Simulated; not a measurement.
Computed order of ionisation of strontium. At each step one electron was removed from each of the four highest sub-shells of the ion before, moves of one valence electron (up to charge 6) and the configuration listed by NIST were tried, and the lowest configuration was kept. Method: scalar-relativistic Kohn-Sham, BLYP, spin-polarised, spherical densities, finite nucleus; Fermi nuclear charge, rms radius of each element as measured or else 0.836 A^(1/3) + 0.57 fm; computed with a radial shooting solver on a logarithmic mesh with Libxc functionals. Open shells are filled with parallel spins first.

Sr: lowest configuration found [Kr] 5s2; NIST configuration same; margin to the next tried (eV) 2.016; IE (eV) 5.682; NIST IE (eV) 5.695; kind exp.
Sr+: lowest configuration found [Kr] 5s1; NIST configuration same; margin to the next tried (eV) 1.903; IE (eV) 11.253; NIST IE (eV) 11.030; kind exp.
Sr2+: lowest configuration found [Kr]; NIST configuration same; margin to the next tried (eV) 23.488; IE (eV) 42.817; NIST IE (eV) 42.884; kind exp.
Sr3+: lowest configuration found [Ar] 3d10 4s2 4p5; NIST configuration same; margin to the next tried (eV) 18.892; IE (eV) 56.241; NIST IE (eV) 56.280; kind semi-emp.
Sr4+: lowest configuration found [Ar] 3d10 4s2 4p4; NIST configuration same; margin to the next tried (eV) 19.535; IE (eV) 70.227; NIST IE (eV) 71; kind semi-emp.
Sr5+: lowest configuration found [Ar] 3d10 4s2 4p3; NIST configuration same; margin to the next tried (eV) 20.179; IE (eV) 88.898; NIST IE (eV) 88; kind theory
Sr6+: lowest configuration found [Ar] 3d10 4s2 4p2; NIST configuration same; margin to the next tried (eV) 16.633; IE (eV) 104.69; NIST IE (eV) 104; kind theory
Sr7+: lowest configuration found [Ar] 3d10 4s2 4p1; NIST configuration same; margin to the next tried (eV) 18.198; IE (eV) 120.73; NIST IE (eV) 121.2; kind semi-emp.
Sr8+: lowest configuration found [Ar] 3d10 4s2; NIST configuration same; margin to the next tried (eV) 20.131; IE (eV) 159.48; NIST IE (eV) 158.3; kind semi-emp.
Sr9+: lowest configuration found [Ar] 3d10 4s1; NIST configuration same; margin to the next tried (eV) 115.59; IE (eV) 179.55; NIST IE (eV) 177.3; kind exp.
Sr10+: lowest configuration found [Ar] 3d10; NIST configuration same; margin to the next tried (eV) 119.29; IE (eV) 323.84; NIST IE (eV) 324.1; kind exp.
Sr11+: lowest configuration found [Ar] 3d9; NIST configuration same; margin to the next tried (eV) 127.94; IE (eV) 365.91; NIST IE (eV) 362; kind theory
Sr12+: lowest configuration found [Ar] 3d8; NIST configuration same; margin to the next tried (eV) 127.28; IE (eV) 409.52; NIST IE (eV) 408; kind theory
Sr13+: lowest configuration found [Ar] 3d7; NIST configuration same; margin to the next tried (eV) 126.38; IE (eV) 454.58; NIST IE (eV) 454; kind theory

Reference values: NIST Atomic Spectra Database (exp. = measured, semi-emp. = semi-empirical, theory = theoretical value adopted there). Open shells are spherical and high-spin; term and fine-structure splittings are not resolved.

Timing: 15 timed runs behind this took 0.13 to 3.3 s of wall time each (median 0.18 s), on one thread (processor not recorded).
